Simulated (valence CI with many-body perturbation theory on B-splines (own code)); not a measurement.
## Cn CVII: electric-dipole lines

Level of theory: configuration interaction combined with many-body perturbation theory (CI+MBPT): four valence electrons over a frozen Dirac-Fock core [He], a basis of 11 s, 11 p, 9 d, 7 f, 5 g, 2 h, 1 i functions for each j, with the one-electron correlation potential Σ1 (screened to all orders), the two-electron term Σ2, the three-electron term Σ3, Breit, model QED; selected single and double excitations, second order for the rest (own B-spline code, finite nucleus).

The last digits are not significant, and no measured levels were compared; by estimate large intervals hold to a few tenths of a per cent, small ones and those within an open d or f shell to about a per cent. Among the levels kept, up to 270 cm⁻¹ of a level comes from second order outside the variational space, and about a tenth of that is noise between levels of different J, which matters for small intervals. The start configuration was taken from a lighter ion of the sequence.

Lines 1 to 50 of 206 in falling wavelength, among levels below 39280 eV, chosen from the strongest by gf and those to the six lowest levels. Wavelengths and rates use the calculated energies. Electric multipoles are in the length gauge, E1 and E2 with the static RPA response of the core. Weak lines are less certain than strong ones. Lines between different terms over intervals too small for the method are left out, as are lines whose strength nearly cancels. The highest levels of a list are the least certain.

Levels are named by their leading jj configuration (3d3/2^4 stands for four electrons in 3d with j = 3/2), which in mixed levels can hold well under half, so a name can repeat and another be missing. Letters in brackets count levels of one name in rising energy.

```
λ vac (nm)                       Upper                       Lower   A (s⁻¹)  log gf  Branch %
     17.43      (2s 2p1/2^2 3p1/2) J=1         (2s 2p1/2^2 3s) J=0  3.06e+08   -2.38       0.0
     13.05      (2s 2p1/2^2 3d3/2) J=1      (2s 2p1/2^2 3p3/2) J=1  3.86e+08   -2.53       0.0
     12.99      (2s 2p1/2^2 3d3/2) J=2      (2s 2p1/2^2 3p3/2) J=1  4.20e+07   -3.28       0.0
     11.82      (2s^2 2p1/2 3d3/2) J=2      (2s^2 2p1/2 3p3/2) J=1  6.17e+07   -3.19       0.0
     11.40      (2s^2 2p1/2 3d3/2) J=2      (2s^2 2p1/2 3p3/2) J=2  5.94e+08   -2.24       0.0
     11.05      (2s 2p1/2^2 3d3/2) J=1      (2s 2p1/2^2 3p3/2) J=2  1.21e+08   -3.18       0.0
     11.01      (2s 2p1/2^2 3d3/2) J=2      (2s 2p1/2^2 3p3/2) J=2  6.99e+08   -2.20       0.0
     9.448      (2s^2 2p1/2 3d3/2) J=1      (2s^2 2p1/2 3p3/2) J=1  9.53e+08   -2.42       0.0
     9.178      (2s^2 2p1/2 3d3/2) J=1      (2s^2 2p1/2 3p3/2) J=2  1.65e+08   -3.20       0.0
     8.949      (2s^2 2p1/2 3p1/2) J=1         (2s^2 2p1/2 3s) J=1  4.94e+09   -1.75       0.0
     8.869      (2s^2 2p1/2 3p1/2) J=1         (2s^2 2p1/2 3s) J=0  2.56e+09   -2.04       0.0
     7.604      (2s 2p1/2^2 3p1/2) J=1         (2s 2p1/2^2 3s) J=1  8.77e+09   -1.64       0.0
     7.456      (2s^2 2p1/2 3d5/2) J=2      (2s 2p1/2^2 3d3/2) J=2  4.96e+06   -4.68       0.0
     7.437      (2s^2 2p1/2 3d5/2) J=2      (2s 2p1/2^2 3d3/2) J=1  2.64e+06   -4.96       0.0
     7.174      (2s 2p1/2^2 3p1/2) J=0         (2s 2p1/2^2 3s) J=1  1.52e+10   -1.93       0.0
     4.733      (2s^2 2p1/2 3p1/2) J=0         (2s^2 2p1/2 3s) J=1  5.84e+10   -1.71       0.1
     3.207  (2s 2p1/2 2p3/2^2) J=2 [a]          (2s^2 2p3/2^2) J=2  3.54e+09   -2.56       0.0
     2.995      (2s 2p1/2^2 3p1/2) J=1      (2s^2 2p1/2 3p1/2) J=0  1.38e+10   -2.25       0.0
     2.941      (2s 2p1/2 2p3/2^2) J=3          (2s^2 2p3/2^2) J=2  1.46e+10   -1.88       0.0
     2.697         (2p1/2 2p3/2^3) J=1            (2s 2p3/2^3) J=1  6.04e+09   -2.70       0.0
     2.649         (2p1/2 2p3/2^3) J=2            (2s 2p3/2^3) J=1  1.91e+10   -2.00       0.0
     2.512      (2s 2p1/2^2 3d3/2) J=1      (2s^2 2p1/2 3d3/2) J=1  4.71e+09   -2.87       0.0
     2.510      (2s 2p1/2^2 3d3/2) J=2      (2s^2 2p1/2 3d3/2) J=1  2.18e+10   -1.99       0.0
     2.490  (2s 2p1/2 2p3/2^2) J=1 [a]          (2s^2 2p3/2^2) J=0  1.98e+09   -3.26       0.0
     2.472  (2s 2p1/2 2p3/2^2) J=1 [b]          (2s^2 2p3/2^2) J=0  2.24e+10   -2.21       0.0
     2.467      (2s 2p1/2^2 3d5/2) J=3      (2s^2 2p1/2 3d5/2) J=2  3.79e+10   -1.62       0.0
     2.466      (2s 2p1/2^2 3d5/2) J=3      (2s^2 2p1/2 3d5/2) J=3  2.00e+10   -1.89       0.0
     2.419      (2s 2p1/2^2 3p3/2) J=2      (2s^2 2p1/2 3p3/2) J=1  1.58e+10   -2.16       0.0
     2.418         (2s 2p1/2^2 3s) J=1         (2s^2 2p1/2 3s) J=1  2.97e+10   -2.11       0.0
     2.412         (2s 2p1/2^2 3s) J=1         (2s^2 2p1/2 3s) J=0  7.94e+09   -2.68       0.0
     2.401      (2s 2p1/2^2 3p3/2) J=2      (2s^2 2p1/2 3p3/2) J=2  2.09e+10   -2.04       0.0
     2.385      (2s 2p1/2^2 3d3/2) J=1      (2s^2 2p1/2 3d3/2) J=2  4.44e+10   -1.94       0.0
     2.383      (2s 2p1/2^2 3d3/2) J=2      (2s^2 2p1/2 3d3/2) J=2  2.40e+10   -1.99       0.0
     2.352      (2s 2p1/2^2 3d5/2) J=2      (2s^2 2p1/2 3d5/2) J=2  8.50e+09   -2.45       0.0
     2.352      (2s 2p1/2^2 3d5/2) J=2      (2s^2 2p1/2 3d5/2) J=3  4.47e+10   -1.73       0.0
     2.340      (2s 2p1/2^2 3p3/2) J=1      (2s^2 2p1/2 3p3/2) J=1  9.51e+09   -2.63       0.0
     2.323      (2s 2p1/2^2 3p3/2) J=1      (2s^2 2p1/2 3p3/2) J=2  4.57e+10   -1.95       0.0
     2.323      (2s 2p1/2^2 2p3/2) J=2      (2s^2 2p1/2 2p3/2) J=2  2.71e+10   -1.96      21.4
     2.307      (2s 2p1/2^2 3p1/2) J=1      (2s^2 2p1/2 3p1/2) J=1  3.46e+10   -2.08       0.0
     2.287      (2s 2p1/2^2 2p3/2) J=2      (2s^2 2p1/2 2p3/2) J=1  2.92e+10   -1.94      23.1
     2.266      (2s 2p1/2^2 3p1/2) J=0      (2s^2 2p1/2 3p1/2) J=1  8.80e+10   -2.17       0.2
     2.175       (2p1/2^2 2p3/2^2) J=2  (2s 2p1/2 2p3/2^2) J=1 [b]  2.98e+09   -2.98       0.0
     2.162       (2p1/2^2 2p3/2^2) J=2  (2s 2p1/2 2p3/2^2) J=1 [a]  3.07e+10   -1.97       0.0
     2.147       (2p1/2^2 2p3/2^2) J=2  (2s 2p1/2 2p3/2^2) J=2 [b]  3.80e+10   -1.88       0.0
     2.050         (2s 2p1/2^2 3s) J=0         (2s^2 2p1/2 3s) J=1  3.07e+10   -2.71       0.0
     2.016  (2s 2p1/2 2p3/2^2) J=2 [b]          (2s^2 2p3/2^2) J=2  3.05e+10   -2.03       0.0
     2.003  (2s 2p1/2 2p3/2^2) J=1 [a]          (2s^2 2p3/2^2) J=2  4.12e+10   -2.13       0.0
     1.992  (2s 2p1/2 2p3/2^2) J=1 [b]          (2s^2 2p3/2^2) J=2  4.14e+09   -3.13       0.0
     1.980         (2p1/2 2p3/2^3) J=1            (2s 2p3/2^3) J=2  7.50e+10   -1.88       0.0
     1.953         (2p1/2 2p3/2^3) J=2            (2s 2p3/2^3) J=2  4.82e+10   -1.86       0.0
```

The run behind this took 3 min of wall time on one thread of Arm Neoverse V1. The host was shared, so the time is rough.
